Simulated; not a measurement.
Species: the rutherfordium ion Rf+. Configuration: [Rn] 5f14 6d1 7s2.

All-electron calculation, Dirac Kohn-Sham, LDA (Slater exchange, VWN5 correlation), spin-unpolarised, spherical densities, finite nucleus; open shells fill j = l - 1/2 first; Fermi nuclear charge, rms radius 5.95 fm (estimated from 0.836 A^(1/3) + 0.57 fm). Program: a radial shooting solver on a logarithmic mesh with Libxc functionals.

Energy parts (eV):
| part | energy |
|---|---|
| total | -1052924.37 |
| kinetic | 1396153.86 |
| electron-nucleus | -2817326.28 |
| Hartree | 384215.01 |
| exchange-correlation | -15966.96 |

Orbitals (lengths in bohr, moments of r in powers of bohr; <r^-3> diverges for s and p1/2; r(max) is where P^2 peaks; r(90%) holds 90 % of the orbital's charge):
| orbital | occ. | eigenvalue (eV) | r(90%) | <r^-3> | r(max) | <1/r> | small-component weight |
|---|---|---|---|---|---|---|---|
| 1s1/2 | 2 | -157017.9 | 0.0212 | - | 0.006363 | 155.6 | 1.71e-01 |
| 2s1/2 | 2 | -30813.01 | 0.0741 | - | 0.03980 | 40.65 | 4.13e-02 |
| 2p1/2 | 2 | -29912.72 | 0.0632 | - | 0.02713 | 40.85 | 4.17e-02 |
| 2p3/2 | 4 | -22728.75 | 0.0792 | 55680 | 0.03778 | 26.31 | 3.32e-02 |
| 3s1/2 | 2 | -8076.617 | 0.180 | - | 0.1134 | 14.52 | 1.44e-02 |
| 3p1/2 | 2 | -7647.847 | 0.172 | - | 0.1039 | 14.48 | 1.44e-02 |
| 3p3/2 | 4 | -5940.760 | 0.202 | 14590 | 0.1247 | 10.61 | 1.19e-02 |
| 3d3/2 | 4 | -5264.597 | 0.179 | 2630 | 0.09486 | 10.51 | 1.18e-02 |
| 3d5/2 | 6 | -4947.207 | 0.187 | 1863 | 0.1002 | 9.847 | 1.12e-02 |
| 4s1/2 | 2 | -2205.163 | 0.375 | - | 0.2511 | 6.220 | 5.48e-03 |
| 4p1/2 | 2 | -2001.563 | 0.374 | - | 0.2457 | 6.126 | 5.40e-03 |
| 4p3/2 | 4 | -1529.831 | 0.430 | 4115 | 0.2847 | 4.798 | 4.41e-03 |
| 4d3/2 | 4 | -1208.992 | 0.429 | 715.4 | 0.2709 | 4.631 | 4.19e-03 |
| 4d5/2 | 6 | -1127.349 | 0.445 | 490.3 | 0.2814 | 4.394 | 3.98e-03 |
| 4f5/2 | 6 | -704.2573 | 0.433 | 129.6 | 0.2327 | 4.168 | 3.63e-03 |
| 4f7/2 | 8 | -681.0515 | 0.440 | 119.0 | 0.2372 | 4.079 | 3.54e-03 |
| 5s1/2 | 2 | -528.6460 | 0.741 | - | 0.5063 | 2.851 | 1.97e-03 |
| 5p1/2 | 2 | -441.8547 | 0.765 | - | 0.5141 | 2.742 | 1.87e-03 |
| 5p3/2 | 4 | -314.6401 | 0.884 | 1101 | 0.5905 | 2.225 | 1.48e-03 |
| 5d3/2 | 4 | -187.7308 | 0.976 | 166.7 | 0.6195 | 2.009 | 1.25e-03 |
| 5d5/2 | 6 | -169.1627 | 1.02 | 111.5 | 0.6429 | 1.910 | 1.16e-03 |
| 5f5/2 | 6 | -27.1098 | 1.46 | 17.57 | 0.7357 | 1.428 | 6.93e-04 |
| 5f7/2 | 8 | -24.1157 | 1.51 | 15.60 | 0.7516 | 1.384 | 6.57e-04 |
| 6s1/2 | 2 | -85.0307 | 1.63 | - | 1.049 | 1.192 | 4.92e-04 |
| 6p1/2 | 2 | -57.9503 | 1.81 | - | 1.125 | 1.069 | 4.04e-04 |
| 6p3/2 | 4 | -37.3553 | 2.22 | 163.0 | 1.343 | 0.8443 | 2.69e-04 |
| 6d3/2 | 1 | -10.2513 | 3.64 | 10.61 | 1.819 | 0.5461 | 1.09e-04 |
| 6d5/2 | 0 | -9.1358 | 3.92 | 6.447 | 1.946 | 0.5060 | 9.26e-05 |
| 7s1/2 | 2 | -12.6406 | 4.37 | - | 2.648 | 0.4166 | 6.63e-05 |

The highest occupied level is 6d3/2 at -10.251 eV. The density falls to 0.001 e/bohr^3 at r = 4.54 bohr. For comparison, the ionisation energy in NIST's Atomic Spectra Database is 14.35 eV (theoretical). In exact Kohn-Sham theory the highest level is minus the ionisation energy, but local and semilocal functionals leave it too shallow, through self-interaction and a potential that decays too fast; potentials with the right tail come closer.

Beside tabulated values, note that spin-unpolarised runs miss the spin-polarisation part of the exchange energy of open shells.

The calculation behind this needed 0.22 s of wall time on one thread (processor not recorded).
